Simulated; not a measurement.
The gradient vanishes at this geometry of Ga(Me)2.

```xyz
9

Ga     0.9444    -0.5522     1.0877
C      1.1668     0.0942    -1.0928
H      2.2299    -0.1193    -1.1500
H      0.9002     1.1430    -1.1076
H      0.5263    -0.5735    -1.6544
C     -1.2771    -0.0297     0.9658
H     -1.6826    -0.6848     0.2058
H     -1.3087     1.0313     0.7542
H     -1.4994    -0.3089     1.9914
```
Charge 0, spin multiplicity 4.

Question: A frequency calculation with B3LYP (VWN5)/def2-TZVP, unrestricted follows. What does it show?

Answer: Minimum. Vibrational wavenumbers (cm⁻¹): 104, 104, 126, 132, 249, 556, 570, 572, 584, 929, 1005, 1401 (the lowest ones). At this level the state lies 79.5 kcal/mol above the end found at multiplicity 2. At this point <S²> = 3.76.
